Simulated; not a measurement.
Reactions of C2H7AlBFO (`[BH2][Al]([CH2]F)[O]C`).

Computed with an electronic-structure code on PBE0-D4/def2-TZVP structures; ΔE is electronic, products minus reactants. CCSD(T)/CBS is the MP2 limit (def2-TZVPP, def2-QZVPP) plus CCSD(T) − MP2 in def2-TZVPP, frozen cores. This one scheme is used for every species. DFT in def2-TZVPP. One conformer a species, not always the lowest.

| reaction | HF/CBS(def2) (kJ/mol) | PBE-D4 (kJ/mol) | CCSD/CBS(def2) (kJ/mol) |
| --- | --- | --- | --- |
| `[BH2][Al]([CH2]F)[O]C` + `CC(C)=CF` → `BC/C(C)=C\F` + `C[O][AlH][CH2]F` | -7 | -42 | -27 |
| `[BH2][Al]([CH2]F)[O]C` + `C[SiH2]B[SiH3]` → `B[SiH](C)B[SiH3]` + `C[O][AlH][CH2]F` | -2 | -23 | -11 |
| `[BH2][Al]([CH2]F)[O]C` + `O[SiH2]O` → `O[SiH2]OCF` + `[BH2][AlH][O]C` | 15 | 34 | 35 |
| `[BH2][Al]([CH2]F)[O]C` + `BO[SiH](C)F` → `BBO[SiH](C)F` + `C[O][AlH][CH2]F` | -9 | -13 | -8 |
| `[BH2][Al]([CH2]F)[O]C` + acetylene → `BC#C` + `C[O][AlH][CH2]F` | -91 | -92 | -83 |
| `[BH2][Al]([CH2]F)[O]C` + `C1N[SiH2]1` → `BN1C[SiH2]1` + `C[O][AlH][CH2]F` | -178 | -175 | -173 |
| `[BH2][Al]([CH2]F)[O]C` + `N#CO` → `N#COCF` + `[BH2][AlH][O]C` | 17 | 37 | 37 |
| `[BH2][Al]([CH2]F)[O]C` + `[CH3][AlH][OH]` → `B[O][AlH][CH3]` + `C[O][AlH][CH2]F` | -189 | -169 | -172 |

(1) Give the CCSD(T)/CBS values in the same order. (An estimate is asked.)

Largest T1 diagnostic: 0.015, for `B[SiH](C)B[SiH3]`.

Answers

(1) The program gave: -33, -14, 36, -7, -84, -174, 37, -172 kJ/mol.

Wall-clock times of runs on species here (4 to 15 atoms): PBE-D4/def2-TZVPP single point (19 runs), 0.4 to 12 s each; PBE0-D4/def2-TZVP vibrational analysis (9 runs), 6 s to 3.7 min each. They ran on 2 to 4 threads of various AMD EPYC, Arm Neoverse and Intel Xeon processors (where recorded). Some hosts were shared, and the program was a development build.
